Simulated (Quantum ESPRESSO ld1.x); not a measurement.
Cm, configuration [Rn] 5f8 6d1 7s1 (not the ground configuration). Calculated with ld1.x of Quantum ESPRESSO 7.5: scalar-relativistic Kohn-Sham, LDA (Slater exchange, Perdew-Wang correlation), spin-polarised, spherical densities, point nucleus; open shells are filled with parallel spins first.

Normalised radial functions P(r) = r R(r), r in bohr:

r,7s up
0.002828,0.0378
0.003988,0.0408
0.005581,0.0403
0.00781,0.0337
0.01102,0.0181
0.01542,-0.0070
0.02157,-0.0372
0.03019,-0.0592
0.04258,-0.0505
0.05959,0.0021
0.08338,0.0699
0.1176,0.0728
0.1646,-0.0314
0.2303,-0.1179
0.3223,-0.0156
0.4546,0.1579
0.6361,0.0725
0.8902,-0.1961
1.256,-0.2242
1.757,0.0946
2.459,0.4508
3.441,0.5709
4.853,0.4287
6.791,0.2005
9.503,0.0534
13.41,0.0066
18.76,0.0003

7s up: eigenvalue -4.319 eV, 6 radial nodes at r = 0.0142, 0.0590, 0.152, 0.331, 0.698, 1.62 bohr, <r> = 3.96 bohr, 90 % of the charge inside 5.86 bohr.

Timing: the run behind this took 2.1 s of wall time on one thread (processor not recorded).
